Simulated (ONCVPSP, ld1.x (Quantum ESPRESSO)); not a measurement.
# Hardness and transferability of assorted potentials

Generated with ld1.x 7.5 (TM, RRKJ, ultrasoft, PAW), atompaw 4.2 or ONCVPSP 4.0.1. The cutoff is in Ry: for ld1.x and atompaw files where the sum of valence levels is converged to 10 mRy in a Bessel basis, for ONCV files where the hardest occupied wave has 1 mHa per electron of residual kinetic energy. The error is the largest all-electron minus pseudo excitation energy over each file’s own four to seven test configurations (ionisations up to +4, promotions, holes and added fractions of an electron), all of which were solved. The labels leave out finer settings (local radius, basis sizes, second energies), which also bear on the numbers. Spin-polarised tests are not counted. The rows are a selection from randomly drawn settings: files with unsolved tests, undetermined cutoffs or missed reference levels are left out.

A true bound ghost makes a file unfit for plane-wave use even where its test errors are small: the radial tests pick states by their node count and pass the ghost by.

| element | potential | cutoff (Ry) | largest error (meV) | bound ghosts |
| --- | --- | --- | --- | --- |
| Mg | ONCV, LDA (Perdew-Wang 92), fully relativistic, rc 1.45/0.65/1.55 (spd), local smoothed, core correction yes, reference 2s2 2p6 3s2, qcut 8.5/19.8/6.3, projectors 2/1/2 | 287 | -3.4 | none |
| Si | TM, PBE, scalar-relativistic, rc 1.45/1.60/1.40 (spd), local p, core correction no, reference 3s2 3p2 | 30 | +65 | none |
| S | ONCV, PBE, scalar-relativistic, rc 1.25/1.55/1.40 (spd), local smoothed, core correction no, reference 3s2 3p3.5, qcut 5.1/5.4/7.5, projectors 1/2/2 | 25 | +14 | none |
| In | ONCV, PBEsol, fully relativistic, rc 1.50/1.45/1.70 (spd), local smoothed, core correction yes, reference 4s2 4p6 4d10 5s2 5p0.5, qcut 8.6/11.6/9.9, projectors 2/2/1 | 68 | -4.2 | none |
| Pb | TM, LDA (PZ), scalar-relativistic, rc 1.90/2.05/2.10 (spd), local d, core correction no, reference 5d10 6s1 6p0 | 50 | -154 | s, p |
| Pb | RRKJ, PBE, scalar-relativistic, rc 1.75/2.35/2.15 (spd), local p, core correction no, reference 5d10 6s2 6p0 | 40 | -34 | none |

(1) Fill in the row for Ra: ONCV, PBEsol, scalar-relativistic, rc 3.15/2.75/2.55 (spd), local smoothed, core correction yes, reference 6s2 6p6 7s1.75, qcut 4.2/5.1/4.2, projectors 2/2/2.

(2) Fill in the row for Ni: ONCV, revPBE, scalar-relativistic, rc 1.10/1.00/1.70/1.40 (spdf), local smoothed, core correction no, reference 3s2 3p6 3d8 4s1, qcut 13.5/15.2/10.3/7.7, projectors 2/2/2/2.

(3) Fill in the row for Ni: ONCV, PW91, scalar-relativistic, rc 1.10/1.15/1.55 (spd), local smoothed, core correction yes, reference 3s2 3p6 3d8 4s2, qcut 9/11.2/8.6, projectors 2/3/3.

## Answers

(1) cutoff 15 Ry, largest error -58 meV, bound ghosts: none.

(2) cutoff 112 Ry, largest error -359 meV, bound ghosts: none.

(3) cutoff 86 Ry, largest error +47 meV, bound ghosts: none.

Run times: 9 timed runs behind this took 3 to 4.8 s of wall time each (median 3.4 s), on one thread (processor not recorded).
